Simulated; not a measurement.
The curium ion Cm38+, 58 electrons, occupied as [Kr] 4d10 4f12.

All-electron calculation, scalar-relativistic Kohn-Sham, r2SCAN, spin-polarised, spherical densities, finite nucleus; open shells are filled with parallel spins first (spin-orbit coupling, left out, can overturn this in heavy ions); meta-GGA in the generalised Kohn-Sham scheme; Fermi nuclear charge, rms radius 5.8153 fm. Program: a radial shooting solver on a logarithmic mesh with Libxc functionals.

Energy parts (eV):
| part | energy |
|---|---|
| total | -828417.44 |
| kinetic | 994810.93 |
| electron-nucleus | -2034504.32 |
| Hartree | 223720.60 |
| exchange-correlation | -12444.65 |

Orbitals (lengths in bohr, moments of r in powers of bohr; <r^-3> diverges for s and p1/2):
| orbital | occ. | eigenvalue (eV) | <r^-3> | <r^2> | <r^4> |
|---|---|---|---|---|---|
| 1s down | 1 | -130194.9 | - | 0.0002317 | 1.558e-07 |
| 1s up | 1 | -130194.9 | - | 0.0002317 | 1.558e-07 |
| 2s up | 1 | -25866.78 | - | 0.003438 | 0.00002084 |
| 2s down | 1 | -25866.73 | - | 0.003437 | 0.00002083 |
| 2p up | 3 | -21407.23 | 57130 | 0.003146 | 0.00001982 |
| 2p down | 3 | -21407.15 | 57130 | 0.003146 | 0.00001982 |
| 3s up | 1 | -7601.813 | - | 0.02192 | 0.0007254 |
| 3s down | 1 | -7597.981 | - | 0.02191 | 0.0007244 |
| 3p up | 3 | -6370.140 | 14200 | 0.02388 | 0.0008911 |
| 3p down | 3 | -6366.016 | 14210 | 0.02386 | 0.0008897 |
| 3d up | 5 | -5371.124 | 1513 | 0.01994 | 0.0006896 |
| 3d down | 5 | -5367.971 | 1514 | 0.01991 | 0.0006880 |
| 4s up | 1 | -2896.134 | - | 0.09725 | 0.01336 |
| 4s down | 1 | -2890.873 | - | 0.09736 | 0.01339 |
| 4p up | 3 | -2483.167 | 4019 | 0.1127 | 0.01816 |
| 4p down | 3 | -2478.393 | 4008 | 0.1128 | 0.01821 |
| 4d up | 5 | -2094.767 | 404.2 | 0.1187 | 0.02101 |
| 4d down | 5 | -2089.929 | 402.9 | 0.1190 | 0.02109 |
| 4f up | 7 | -1703.310 | 95.58 | 0.1076 | 0.01894 |
| 4f down | 5 | -1697.531 | 95.39 | 0.1079 | 0.01908 |
| 5s up | 0 | -1458.062 | - | 0.3324 | 0.1488 |
| 5s down | 0 | -1455.402 | - | 0.3332 | 0.1495 |
| 5p up | 0 | -1296.821 | 1433 | 0.3876 | 0.2031 |
| 5p down | 0 | -1294.544 | 1427 | 0.3886 | 0.2042 |

The highest occupied level is 4f down at -1697.5 eV. The spin density at the nucleus is -40.6 e/bohr^3 (1s 0.1, 2s -7.8, 3s -134.9, 4s 102.0). The density falls to 0.001 e/bohr^3 at r = 1.00 bohr. Summed over all electrons, <r^2> = 3.764 bohr^2, which gives a Langevin (diamagnetic) susceptibility term of -2.98 x 10^-6 cm^3/mol. The electron density at the nucleus is 9.627e+06 e/bohr^3 (large components only).

Cost: the calculation behind this took 0.26 s on one thread (processor not recorded).
